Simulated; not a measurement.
All-electron atom: U+ in [Rn] 5f3.5 6d1.5 (fractional occupations, a model configuration).

All-electron calculation, scalar-relativistic Kohn-Sham, PBEsol, spin-polarised, spherical densities, finite nucleus; open shells are filled with parallel spins first (spin-orbit coupling, left out, can overturn this in heavy ions); Fermi nuclear charge, rms radius 5.8571 fm. Program: a radial shooting solver on a logarithmic mesh with Libxc functionals.

Energy parts (Ry):
part                        energy
total                  -55908.7592
kinetic                 65649.5528
electron-nucleus      -141430.4553
Hartree                 20802.1067
exchange-correlation     -929.9634

Orbitals (lengths in bohr, moments of r in powers of bohr; <r^-3> diverges for s and p1/2; r(90%) holds 90 % of the orbital's charge):
\begin{tabular}{lrrrrr}
orbital & occ. & eigenvalue (Ry) & <r^-3> & r(90%) & <1/r> \\ \hline
1s up & 1 & -8517.399 & - & 0.0253 & 122.5 \\
1s down & 1 & -8517.399 & - & 0.0253 & 122.5 \\
2s up & 1 & -1592.947 & - & 0.0896 & 28.88 \\
2s down & 1 & -1592.945 & - & 0.0896 & 28.88 \\
2p up & 3 & -1324.701 & 47470 & 0.0874 & 24.15 \\
2p down & 3 & -1324.700 & 47470 & 0.0874 & 24.15 \\
3s up & 1 & -402.3544 & - & 0.217 & 10.65 \\
3s down & 1 & -402.3337 & - & 0.217 & 10.65 \\
3p up & 3 & -327.8399 & 11510 & 0.228 & 9.317 \\
3p down & 3 & -327.8185 & 11510 & 0.228 & 9.318 \\
3d up & 5 & -262.8959 & 1280 & 0.214 & 8.646 \\
3d down & 5 & -262.8787 & 1280 & 0.214 & 8.647 \\
4s up & 1 & -102.6346 & - & 0.458 & 4.649 \\
4s down & 1 & -102.6195 & - & 0.458 & 4.649 \\
4p up & 3 & -78.27446 & 3026 & 0.498 & 4.092 \\
4p down & 3 & -78.26139 & 3026 & 0.498 & 4.092 \\
4d up & 5 & -53.67328 & 306.7 & 0.530 & 3.696 \\
4d down & 5 & -53.65897 & 306.6 & 0.530 & 3.696 \\
4f up & 7 & -27.59212 & 68.44 & 0.550 & 3.353 \\
4f down & 7 & -27.57073 & 68.45 & 0.550 & 3.353 \\
5s up & 1 & -22.98044 & - & 0.942 & 2.094 \\
5s down & 1 & -22.90777 & - & 0.941 & 2.098 \\
5p up & 3 & -15.45525 & 713.6 & 1.07 & 1.806 \\
5p down & 3 & -15.35917 & 717.6 & 1.07 & 1.810 \\
5d up & 5 & -7.52169 & 58.54 & 1.29 & 1.494 \\
5d down & 5 & -7.39886 & 59.03 & 1.29 & 1.499 \\
5f up & 3.5 & -0.55346 & 5.134 & 2.57 & 0.8866 \\
5f down & 0 & -0.40559 & 5.125 & 2.62 & 0.8825 \\
6s up & 1 & -3.82372 & - & 2.11 & 0.8895 \\
6s down & 1 & -3.66997 & - & 2.11 & 0.8882 \\
6p up & 3 & -2.04685 & 111.3 & 2.66 & 0.7018 \\
6p down & 3 & -1.90119 & 110.2 & 2.67 & 0.6995 \\
6d up & 1.5 & -0.52747 & 3.906 & 4.69 & 0.4166 \\
6d down & 0 & -0.40605 & 3.607 & 4.90 & 0.4035 \\
\end{tabular}

The highest occupied level is 6d up at -7.177 eV. The density falls to 0.001 e/bohr^3 at r = 4.44 bohr.

Cost: the calculation behind this took 0.43 s of wall time on one thread (processor not recorded).
